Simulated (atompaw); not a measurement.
**PBE PAW (atompaw) dataset for arsenic, scalar-relativistic all-electron reference.**

| Item | Value |
| --- | --- |
| Element | As |
| Generator | atompaw 4.2.0.5 |
| Type | PAW |
| Functional | PBE |
| Relativity | scalar-relativistic |
| Frozen core | [Ar] 3d10 |
| Valence charge | 5 |
| Reference configuration | 4s1 4p4 |
| Partial waves | 4s (bound): rc 2.30 bohr; 4s channel at 2.2 Ry: rc 1.50 bohr; 4p (bound): rc 2.30 bohr; 4p channel at 0.05 Ry: rc 2.30 bohr |
| Local potential | vpsmatchnc scheme with l = 2 at 0 Ry, radius 1.85 bohr |
| Core correction | smooth core density matched at 1.90 bohr |
| Augmentation charge | sinc compensation charge, radius 2.10 bohr; PAW radius 2.30 bohr; waves and projectors: custom rrkj vanderbiltortho |

Problem. Does the generator finish with these settings?

Solution. No. atompaw 4.2.0.5 stopped with "atompaw: The overlap operator has at least one negative eigenvalue!": the overlap operator built from these waves and projectors is not positive definite.

The atompaw run behind this lasted 8.4 s of wall time on one thread (processor not recorded).
